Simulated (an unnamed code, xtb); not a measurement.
Two isomers of CH6GeOS

Structure X: `[CH3][Ge@H]([OH])[SH]`, a singlet. Structure Y: `C[S][GeH2][OH]`, a singlet. Both are isolated molecules in the gas phase, relaxed with B3LYP-D3(BJ)/def2-SVP; the shapes shown needn't be the lowest conformers.

X (Å):

```xyz
10

C     0.5724   -0.9542    1.2634
Ge   -0.5285    0.2135    0.1673
O    -0.0860   -0.1881   -1.5212
S    -0.0168    2.3580    0.6331
H    -1.2598    2.8188    0.3641
H     1.6298   -0.6779    1.1417
H     0.4394   -1.9971    0.9400
H    -2.0524    0.0413    0.3640
H     0.2937   -0.8605    2.3226
H    -0.3096    0.5170   -2.1428
```

Y (Å):

```
atom    x (Å)    y (Å)    z (Å)
   C  -1.0627   0.7807   0.1502
  Ge   1.7617   0.5585   1.4924
   O   2.5316   2.1717   1.3880
   S   0.5538   0.0376  -0.3149
   H  -1.7907   0.4410  -0.5992
   H  -1.3906   0.4384   1.1422
   H  -1.0265   1.8793   0.1298
   H   0.8106   0.5091   2.7116
   H   2.9478  -0.4086   1.5800
   H   1.9164   2.8691   1.1256
```

Problem. Estimate which is lower in electronic energy at CCSD(T)/def2-SVP + ΔMP2/def2-TZVPP, and by roughly how much.

Solution. The CCSD(T)/def2-SVP + ΔMP2/def2-TZVPP calculation puts structure X lower, by 60.6 kJ/mol.

The same difference at several levels:

```tsv
level	geometry	E(Y) − E(X) (kJ/mol)	departure from the last row (kJ/mol)	job, with rough time for the two
GFN2-xTB	GFN2-xTB	+24.7	−35.9	optimisation
HF/STO-3G	GFN2-xTB	+25.4	−35.2	single point, 0.44 s
r2SCAN-D4/def2-SVP	GFN2-xTB	+51.7	−8.9	single point, 4.6 s
B3LYP-D3(BJ)/def2-SVP	B3LYP-D3(BJ)/def2-SVP	+53.8	−6.8	optimisation, 99 s
HF/def2-SVP	B3LYP-D3(BJ)/def2-SVP	+59.4	−1.2	part of the CCSD(T) run
MP2/def2-SVP	B3LYP-D3(BJ)/def2-SVP	+59.4	−1.2	part of the CCSD(T) run
CCSD(T)/def2-SVP	B3LYP-D3(BJ)/def2-SVP	+56.4	−4.2	single point
CCSD(T)/def2-SVP + ΔMP2/def2-TZVPP	B3LYP-D3(BJ)/def2-SVP	+60.6		single point, 39 s
```

As drawn, Y has 1 C–S, 1 Ge–H in place of 1 C–Ge, 1 S–H.

None of the levels shown reverses the order. The largest departure from CCSD(T)/def2-SVP + ΔMP2/def2-TZVPP is that of GFN2-xTB, 35.9 kJ/mol. The last row adds to CCSD(T) the change of the MP2 difference between the two basis sets, here +4.2 kJ/mol.

With harmonic frequencies from B3LYP-D3(BJ)/def2-SVP (ideal gas, rigid rotor, one conformer each, 298.15 K, 1 atm): on the last row, ΔE + ΔZPE = +63.0 kJ/mol. A mode under 50 cm⁻¹ makes harmonic enthalpies and free energies unreliable, so none is given.

The correlated steps freeze 16 core orbitals; the filled d shell of Ge is correlated, in a basis made for valence electrons. Codes used: unnamed code, xtb 6.7.1; the last row on 2 threads of Arm Neoverse V1 on a shared host.
